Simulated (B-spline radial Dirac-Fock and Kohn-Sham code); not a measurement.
# Core and valence levels of Cr⁶⁺

System: the Cr⁶⁺ ion, configuration [Ne] 3s2 3p6, inside a Watson sphere of charge -6 and radius 2.2 Å (a model of the Madelung potential; inside it an electron's potential energy is raised by 39.3 eV); nuclear rms radius 3.6452 fm (A = 52).

Calculated with a B-spline atomic structure program, using Dirac-Fock energy differences between relaxed states, corrected for Breit and QED terms. Electron correlation is not included. Energies are counted from the vacuum level.

All terms are in eV, carry their sign (relaxation lowers the binding energy) and add up to the binding energy; ⟨r⟩ is the mean radius of the orbital in the initial state.

```csv
subshell,−ε (Koopmans),relaxation,Gaunt,retardation,self-energy,vacuum polarisation,binding energy,⟨r⟩ (bohr)
1s,6121.3,-30.85,-6.42,0.39,-2.97,0.24,6081.7,0.064
2s,803.9,-8.56,-0.38,0.01,-0.28,0.02,794.7,0.291
2p1/2,690.6,-9.99,-0.71,0.07,0.04,0.00,680.0,0.257
2p3/2,681.8,-9.84,-0.48,0.07,0.02,0.00,671.6,0.259
3s,158.9,-1.06,-0.05,0.00,-0.05,0.00,157.8,0.845
3p1/2,122.1,-1.08,-0.09,0.01,0.01,0.00,121.0,0.872
3p3/2,120.8,-1.06,-0.05,0.01,0.00,0.00,119.7,0.878
```

For the deepest level, K (1s), the Breit terms make up -0.099 % of the binding energy, QED -0.045 % and orbital relaxation -0.507 %.

Spin-orbit splittings: 2p 8.43 eV, 3p 1.24 eV.
